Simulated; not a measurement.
Reaction (redistribution): `[SiH3]B(Cl)[SeH]` + `OC(F)[SiH](F)F` → `OC(F)B([SiH3])Cl` + `F[SiH](F)[SeH]`

Calculated with an electronic-structure code (gas phase, PBE0-D4/def2-TZVP geometries, no zero-point term in ΔE). CCSD(T)/CBS adds triple-zeta CCSD(T) − MP2 to the extrapolated MP2 energy (def2 sets, frozen cores). DFT in def2-TZVPP. B3LYP here is the variant with VWN-RPA as its local correlation; programs differ in this. For Se outer-core shells are correlated without core-valence functions, which leaves a few kJ/mol of doubt a bond. Scalar relativity is left out up to krypton. One conformer a species, not always the lowest.

```
             level  ΔE (kJ/mol)
          B3LYP-D4          6.5
           ωB97M-V          2.9
            B2PLYP          7.3
CCSD(T)/def2-TZVPP          8.5
```

What does CCSD(T)/CBS give? (Best estimate.)

The program gave: +7.1 kJ/mol. The listed levels differ from it by -0.6, -4.2, 0.2, 1.4 kJ/mol.

Largest T1 diagnostic among the species: 0.014.

In def2-TZVPP, CCSD(T) changes the Hartree–Fock value by +11.9 kJ/mol (the triples alone add +2.2 kJ/mol) and MP2 changes it by +14.9 kJ/mol.

CCSD(T)/CBS has its own doubt, a few kJ/mol and more with outer-core shells, so smaller differences from it don't rank the levels.

Wall-clock times of runs on species here (6 to 11 atoms): PBE0-D4/def2-TZVPP single point (4 runs), 2.7 to 4.9 s each; CCSD(T)/def2-TZVPP single point (4 runs), 1.7 to 6.3 min each. They ran on 2 to 4 threads of Arm Neoverse V1 (where recorded). Some hosts were shared with other jobs. The program was a development build.
